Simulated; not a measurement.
Reaction (redistribution): `O[CH]([SiH3])[SnH3]` + `C=C[SiH2]Br` → `C=C[SiH2][SnH3]` + `OC([SiH3])Br`

Calculated with an electronic-structure code (gas phase, PBE0-D4/def2-TZVP geometries, no zero-point term in ΔE). CCSD(T)/CBS adds triple-zeta CCSD(T) − MP2 to the extrapolated MP2 energy (def2 sets, frozen cores). Functionals use def2-TZVPP. B3LYP here is the variant with VWN-RPA as its local correlation; programs differ in this. Elements past krypton have def2 core potentials. For Br, Sn outer-core shells are correlated without core-valence functions, which leaves a few kJ/mol of doubt a bond. Scalar relativity is left out up to krypton. One conformer a species, not always the lowest.

`O[CH]([SiH3])[SnH3]`:

```xyz
12

O    -1.775    0.502    0.172
C    -0.593   -0.077   -0.370
Si   -0.204   -1.649    0.584
Sn    1.080    1.323   -0.288
H    -2.009    1.283   -0.338
H    -0.721   -0.344   -1.428
H     0.041   -1.335    2.015
H     1.037   -2.223   -0.007
H    -1.304   -2.644    0.482
H     0.408    2.847   -0.693
H     2.302    0.919   -1.413
H     1.740    1.398    1.283
```

`C=C[SiH2]Br`:

Cartesian coordinates in Å:
```
C -0.221 -1.047 1.160
C 0.393 0.013 0.640
Si 0.075 0.566 -1.095
Br -0.799 2.616 -1.096
H -0.944 -1.625 0.591
H -0.032 -1.384 2.175
H 1.103 0.564 1.253
H 1.322 0.648 -1.892
H -0.898 -0.351 -1.736
```

`C=C[SiH2][SnH3]`:

```xyz
12

C    -0.090   -2.397    0.243
C    -0.424   -1.318   -0.460
Si   -0.882    0.309    0.315
Sn    0.896    2.084   -0.209
H    -0.090   -2.394    1.330
H     0.196   -3.331   -0.233
H    -0.402   -1.385   -1.547
H    -0.990    0.130    1.789
H    -2.190    0.792   -0.209
H     1.145    2.209   -1.896
H     2.392    1.675    0.509
H     0.439    3.627    0.367
```

`OC([SiH3])Br`:

```xyz
9

O    -1.373   -0.361   -0.858
C    -0.160    0.239   -0.627
Si    0.622   -0.426    0.969
Br   -0.344    2.217   -0.364
H    -1.725   -0.074   -1.707
H     0.514    0.194   -1.487
H    -0.284   -0.131    2.102
H     1.936    0.238    1.144
H     0.814   -1.894    0.828
```

(1) Is it downhill or uphill in electronic energy at CCSD(T)/CBS, and by how much? (An estimate is asked.)

(2) What do these levels give: B3LYP-D4, ωB97X-V, B2PLYP, PBE, PBE0, SCS-MP2/def2-TZVPP, CCSD/def2-TZVPP, CCSD(T)/def2-TZVPP, HF/def2-QZVPP, MP2/def2-QZVPP, MP2/CBS(def2), CCSD/CBS(def2)? (An estimate is asked.)

Largest T1 diagnostic among the species: 0.013.

## Answers

(1) Computed: Uphill: ΔE = +19.6 kcal/mol.

(2) Computed: B3LYP-D4 17.0, ωB97X-V 18.6, B2PLYP 18.1, PBE 14.6, PBE0 16.4, SCS-MP2/def2-TZVPP 20.1, CCSD/def2-TZVPP 19.3, CCSD(T)/def2-TZVPP 18.8, HF/def2-QZVPP 20.5, MP2/def2-QZVPP 20.9, MP2/CBS(def2) 21.2, CCSD/CBS(def2) 20.1 kcal/mol.

From PBE to PBE0 (25 % exact exchange), in def2-TZVPP and without D4, ΔE moves by +1.8 kcal/mol.

Wall times of runs on species here (9 to 12 atoms): PBE0-D4/def2-TZVPP single point (4 runs), 2.2 to 4.2 s each; B3LYP-D4/def2-TZVPP single point (4 runs), 3.2 to 6.5 s each; wB97X-V/def2-TZVPP single point (4 runs), 5 to 9.5 s each; PBE0-D4/def2-TZVP relaxation (4 runs), 18 to 51 s each; CCSD(T)/def2-TZVPP single point (4 runs), 55 s to 4.7 min each; PBE0-D4/def2-TZVP vibrational analysis (2 runs), 88 s to 2.1 min each. They ran on 4 threads of various Arm Neoverse and Intel Xeon processors. The hosts were shared with other jobs. The program was a development build.
